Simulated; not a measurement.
Program: an electronic-structure code.

Input:

```yaml
crystal:
  periodic: [false, false, false]
  atoms:
    - { symbol: Ge, position_ang: [-0.117687, -0.186742, -0.132147] }
    - { symbol: F, position_ang: [0.082964, -0.035982, 1.563165] }
    - { symbol: O, position_ang: [1.4043, -0.658474, -0.789148] }
    - { symbol: H, position_ang: [2.165559, -0.130187, -0.600886] }
    - { symbol: O, position_ang: [-0.642364, 1.334738, -0.746027] }
    - { symbol: H, position_ang: [-1.559242, 1.552186, -0.666531] }
    - { symbol: O, position_ang: [-1.312689, -1.390494, -0.436912] }
    - { symbol: H, position_ang: [-1.093995, -2.292497, -0.256563] }
    - { symbol: F, position_ang: [-0.019447, 0.158951, 4.26195] }
magnetization:
  spin_polarized: true
  initial_magnetization: 1
basis:
  gaussian: { orbitals: def2-SVP }
hamiltonian:
  xc: hf
neb:
  order_check: false
  images: 3
  f_tol: 0.05
  max_iterations: 8
  climbing: true
  final_atoms:
    - { symbol: F, position_ang: [-0.0536242, -0.21071371, 4.20225558] }
    - { symbol: H, position_ang: [-1.08950008, -2.23011403, -0.02755596] }
    - { symbol: O, position_ang: [-1.31242314, -1.34807993, -0.28539377] }
    - { symbol: H, position_ang: [-1.58032912, 1.5248149, -0.84501432] }
    - { symbol: O, position_ang: [-0.65644145, 1.32758558, -0.88497901] }
    - { symbol: H, position_ang: [2.16927575, -0.13750281, -0.58804472] }
    - { symbol: O, position_ang: [1.39950024, -0.65514901, -0.77126262] }
    - { symbol: F, position_ang: [0.14136717, 0.20289519, 1.52970356] }
    - { symbol: Ge, position_ang: [-0.11042618, -0.12223718, -0.13280774] }
  initial_path: idpp
```

Command:

```bash
$ dft run input.yaml --threads 4 --pin off --max-ram 5120MiB --backend cpu --events-out ev --progress --plain --runs-dir out
```

Task: What does the program answer?

Result: The input was rejected before any iteration.

```
Error: 4 input errors — fix all and re-run
  1. invalid value for `neb.final_atoms`: atom 0 is F but atom 0 of crystal.atoms is Ge — the final endpoint must list the same atoms in the same order
  2. invalid value for `neb.final_atoms`: atom 1 is H but atom 1 of crystal.atoms is F — the final endpoint must list the same atoms in the same order
  3. invalid value for `neb.final_atoms`: atom 7 is F but atom 7 of crystal.atoms is H — the final endpoint must list the same atoms in the same order
  4. invalid value for `neb.final_atoms`: atom 8 is Ge but atom 8 of crystal.atoms is F — the final endpoint must list the same atoms in the same order
```

Run time: the run behind this (9 atoms in its input) lasted 0.03 s of wall time on 4 threads of Arm Neoverse V2. The host was shared with other jobs. The program was a development build.
